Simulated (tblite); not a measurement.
Compound: C2H12Si3.
Structure used (GFN2-xTB), in Å, numbered top down from 1:
```
atom  x, y, z in Å
Si1   -2.4381   -0.0782    0.3372
C2    -0.6296   -0.5569    0.6794
C3     0.3817   -0.1503   -0.4034
Si4    0.7200    1.7226   -0.4420
Si5    1.9916   -1.1543   -0.2020
H6    -3.2827   -0.7265    1.3448
H7    -2.6349    1.3698    0.4080
H8    -2.8154   -0.5589   -0.9953
H9    -0.3138   -0.1418    1.6397
H10   -0.6030   -1.6449    0.8060
H11   -0.0368   -0.4234   -1.3792
H12    1.2115    2.1558    0.8692
H13   -0.4933    2.4743   -0.7739
H14    1.7324    2.0060   -1.4617
H15    2.9322   -0.8324   -1.2758
H16    2.6017   -0.8635    1.0972
H17    1.6697   -2.5852   -0.2582
```

Level: GFN2-xTB in tblite, geometry and Hessian alike; calculated harmonic values, unscaled, isolated species. Errors from tens to a few hundred cm⁻¹ against measured bands are possible. Modes of hydrogen on silicon can be 10 to 20 % off. One conformer, not necessarily the lowest.

Harmonic wavenumbers (cm⁻¹): 40.7, 99.9, 121.2, 133.0, 164.5, 190.4, 261.8, 275.0, 484.9, 500.7, 512.9, 515.7, 541.0, 574.3, 679.8, 746.7, 767.5, 769.8, 776.9, 785.3, 787.6, 791.9, 792.3, 799.9, 807.0, 828.4, 857.7, 1063.5, 1090.9, 1127.8, 1257.3, 1296.8, 1489.9, 2225.0, 2237.4, 2239.4, 2244.5, 2247.8, 2251.8, 2258.1, 2266.2, 2271.9, 2898.1, 2914.9, 2957.6.

A = 2918, B = 1344, C = 981.2 MHz; mass 120.025 u (most abundant isotopes); point group C1, symmetry number 1.

Task: Zero-point energy?

Result: Half the sum of the wavenumbers: 25473 cm⁻¹ = 304.72 kJ/mol.

Task: Entropy at 400 K, 1 bar (ideal gas, RRHO, classical rotation)?

Result: Translation 174.67, rotation 124.23, vibration 168.57: S = 467.5 J/(mol K).

Task: And Cp and H(400 K) − H(0)?

Result: Cp = 207.26 J/(mol K), of which vibrations give 174.01 (their classical limit is 45 R = 374.2); H(400 K) − H(0) = 48.92 kJ/mol without the zero-point energy, 35.61 from vibrations.

Task: Blend soft modes into free rotors: weight 1/[1 + (100 cm⁻¹/ν̃)⁴] for the oscillator and the rest for a rotor with moment μB/(μ + B), μ = h/(8π²ν), B = 10⁻⁴⁴ kg m². What vibrational entropy results?

Result: 157.73 J/(mol K) in place of 168.57, which changes −T·S at 400 K by +4.34 kJ/mol.

Task: Which modes carry the vibrational entropy at 400 K?

Result: 40.7 cm⁻¹: 24.30; 99.9 cm⁻¹: 16.87; 121.2 cm⁻¹: 15.28; 133.0 cm⁻¹: 14.52; 164.5 cm⁻¹: 12.80; 190.4 cm⁻¹: 11.62 J/(mol K); the other 39 give 73.18 together.

Hindered rotation and anharmonicity are outside this model. Other conformers, if any are populated, would add a mixing term that is left out. The structure is chiral; the term R ln 2 for an equal mix with its mirror image is left out.

The GFN2-xTB harmonic vibrations run behind this (17 atoms in its input) took 0.61 s of wall time on one thread of Arm Neoverse V1, with a peak memory of 0.18 GiB. The host was shared with other jobs, which can slow a run.
